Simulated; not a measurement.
Minus the highest occupied eigenvalue as an estimate of the ionisation energy, Fr60+ to Fr79+. The LB94 potential has the -1/r tail that LDA and GGA lack but no energy functional. Method: scalar-relativistic Kohn-Sham, LB94 model potential, spin-polarised, spherical densities, finite nucleus; open shells are filled with parallel spins first (spin-orbit coupling, left out, can overturn this in heavy ions); Fermi nuclear charge, rms radius 5.6951 fm; computed with a radial shooting solver on a logarithmic mesh with Libxc functionals.

[
 {"species": "Fr60+", "configuration": "[Ar] 3d9", "HOMO": "3d down", "-e(HOMO) (eV)": "6563.7", "<r> (bohr)": "0.143", "IE, NIST (eV)": "6516", "kind": "theory"},
 {"species": "Fr61+", "configuration": "[Ar] 3d8", "HOMO": "3d down", "-e(HOMO) (eV)": "6723.0", "<r> (bohr)": "0.142", "IE, NIST (eV)": "6678", "kind": "theory"},
 {"species": "Fr62+", "configuration": "[Ar] 3d7", "HOMO": "3d down", "-e(HOMO) (eV)": "6883.3", "<r> (bohr)": "0.141", "IE, NIST (eV)": "6849", "kind": "theory"},
 {"species": "Fr63+", "configuration": "[Ar] 3d6", "HOMO": "3d down", "-e(HOMO) (eV)": "7044.6", "<r> (bohr)": "0.140", "IE, NIST (eV)": "7013", "kind": "theory"},
 {"species": "Fr64+", "configuration": "[Ar] 3d5", "HOMO": "3d up", "-e(HOMO) (eV)": "7241.0", "<r> (bohr)": "0.139", "IE, NIST (eV)": "7172", "kind": "theory"},
 {"species": "Fr65+", "configuration": "[Ar] 3d4", "HOMO": "3d up", "-e(HOMO) (eV)": "7407.2", "<r> (bohr)": "0.138", "IE, NIST (eV)": "7500", "kind": "theory"},
 {"species": "Fr66+", "configuration": "[Ar] 3d3", "HOMO": "3d up", "-e(HOMO) (eV)": "7574.6", "<r> (bohr)": "0.137", "IE, NIST (eV)": "7670", "kind": "theory"},
 {"species": "Fr67+", "configuration": "[Ar] 3d2", "HOMO": "3d up", "-e(HOMO) (eV)": "7742.9", "<r> (bohr)": "0.136", "IE, NIST (eV)": "7850", "kind": "theory"},
 {"species": "Fr68+", "configuration": "[Ar] 3d1", "HOMO": "3d up", "-e(HOMO) (eV)": "7912.2", "<r> (bohr)": "0.135", "IE, NIST (eV)": "8020", "kind": "theory"},
 {"species": "Fr69+", "configuration": "[Ar]", "HOMO": "3p", "-e(HOMO) (eV)": "8704.7", "<r> (bohr)": "0.152", "IE, NIST (eV)": "8500", "kind": "theory"},
 {"species": "Fr70+", "configuration": "[Ne] 3s2 3p5", "HOMO": "3p down", "-e(HOMO) (eV)": "8857.0", "<r> (bohr)": "0.151", "IE, NIST (eV)": "8640", "kind": "theory"},
 {"species": "Fr71+", "configuration": "[Ne] 3s2 3p4", "HOMO": "3p down", "-e(HOMO) (eV)": "9009.7", "<r> (bohr)": "0.150", "IE, NIST (eV)": "8800", "kind": "theory"},
 {"species": "Fr72+", "configuration": "[Ne] 3s2 3p3", "HOMO": "3p up", "-e(HOMO) (eV)": "9186.2", "<r> (bohr)": "0.150", "IE, NIST (eV)": "8950", "kind": "theory"},
 {"species": "Fr73+", "configuration": "[Ne] 3s2 3p2", "HOMO": "3p up", "-e(HOMO) (eV)": "9341.4", "<r> (bohr)": "0.149", "IE, NIST (eV)": "9890", "kind": "theory"},
 {"species": "Fr74+", "configuration": "[Ne] 3s2 3p1", "HOMO": "3p up", "-e(HOMO) (eV)": "9497.0", "<r> (bohr)": "0.148", "IE, NIST (eV)": "10070", "kind": "theory"},
 {"species": "Fr75+", "configuration": "[Ne] 3s2", "HOMO": "3s", "-e(HOMO) (eV)": "10471.0", "<r> (bohr)": "0.148", "IE, NIST (eV)": "10420", "kind": "theory"},
 {"species": "Fr76+", "configuration": "[Ne] 3s1", "HOMO": "3s up", "-e(HOMO) (eV)": "10635.3", "<r> (bohr)": "0.148", "IE, NIST (eV)": "10590", "kind": "theory"},
 {"species": "Fr77+", "configuration": "[Ne]", "HOMO": "2p", "-e(HOMO) (eV)": "23095", "<r> (bohr)": "0.0562", "IE, NIST (eV)": "22330", "kind": "theory"},
 {"species": "Fr78+", "configuration": "[He] 2s2 2p5", "HOMO": "2p down", "-e(HOMO) (eV)": "23504", "<r> (bohr)": "0.0559", "IE, NIST (eV)": "22730", "kind": "theory"},
 {"species": "Fr79+", "configuration": "[He] 2s2 2p4", "HOMO": "2p down", "-e(HOMO) (eV)": "23910", "<r> (bohr)": "0.0556", "IE, NIST (eV)": "23170", "kind": "theory"}
]

Reference values: NIST Atomic Spectra Database (exp. = measured, semi-emp. = semi-empirical, theory = theoretical value adopted there). Open shells are spherical and high-spin; term and fine-structure splittings are not resolved. Spin-orbit splitting is averaged out at the scalar-relativistic level.

Run times: 20 timed runs behind this took 0.15 to 0.26 s of wall time each (median 0.22 s), on one thread (processor not recorded).
